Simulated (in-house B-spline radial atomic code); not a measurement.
No⁺. Computed with a B-spline radial atomic code. Model: all-electron spherical atom, spin shells full or empty, radial basis limit, no spin-orbit coupling, Breit or QED, empty-state partial waves extrapolated as (l+1/2)^-4, RPA, G0W0 and static COHSEX of the highest shell as one setting changes (uncorrelated shells keep exact exchange).

Without the two-electron picture change, core correlation of heavy ions comes too large.

Given: element No; charge 1; filled core Rn; hamiltonian one-electron scalar X2C; mean-field start r2SCAN; highest l of empty states 9; nuclear rms radius 5.8989 fm; highest mean-field shell 7s up.

Shell: 5f 7 7, 7s 1 0 (electrons up and down).

```csv
natural log step of frequency grid,RPA correlation energy (hartree),G0W0 level (eV),G0W0 minus most complete (meV),RPA minus most complete (millihartree),linearised minus solved G0W0 (meV)
0.25,-9.8034,-13.211,0,0,14.5
0.4,-9.8034,-13.211,0,0,14.5
0.6,-9.8034,-13.211,0,0,14.5
0.9,-9.8035,-13.211,-0.1,0,14.3
1.3,?,?,?,?,?
1.8,?,?,?,?,?
2.5,-9.7904,-13.168,42.4,13.1,14.4
3.5,-9.6349,-13.088,122.6,168.6,58.3
```

Problem. What follows for natural log step of frequency grid = 1.3?

Solution. RPA correlation energy -9.8027 hartree; G0W0 level -13.213 eV; G0W0 minus most complete -2 meV; RPA minus most complete 0.7 millihartree; linearised minus solved G0W0 16.1 meV.

Problem. What follows for natural log step of frequency grid = 1.8?

Solution. RPA correlation energy -9.7698 hartree; G0W0 level -13.193 eV; G0W0 minus most complete 17.4 meV; RPA minus most complete 33.6 millihartree; linearised minus solved G0W0 16.9 meV.

Run times: 8 timed runs behind this needed 2.3 to 11 s of wall time each (median 3.6 s), on one thread of Intel Xeon 6975P-C (Granite Rapids). The hosts were shared with other jobs, which can slow a run.
